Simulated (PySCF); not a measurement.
**Excited states of At⁵⁺ (astatine, charge +5)**

Ground state [Xe] 4f14 5d10 6s2, ¹S. Calculation: PySCF 2.14, in aug-cc-pVTZ-PP with ECP60MDF; a scalar-relativistic core potential. Vertical excitation energies in eV without spin-orbit coupling; excited terms of each kind are numbered among those the solver found. Frozen: 5s2 5p6.

```
 term  leading excitation  EOM-EE-CCSD
1 3P°              6s → p       14.349
1 1P°              6s → p       18.668
 1 3D              6s → d       33.759
 1 3S              6s → s       36.253
 1 1D              6s → d       36.698
 1 1S              6s → s       37.196
1 3F°              6s → f       40.484
1 1F°              6s → f       41.111
2 3P°              6s → p       42.459
2 1P°              6s → p       42.640
 2 3D              6s → d       49.887
 2 1D              6s → d       50.082
```

Doubly excited terms such as np² are absent. The solver can miss terms.

The PySCF run behind this needed 29 s of wall time on one thread of Intel Xeon Platinum 8259CL. The host was shared with other jobs, which can slow a run.
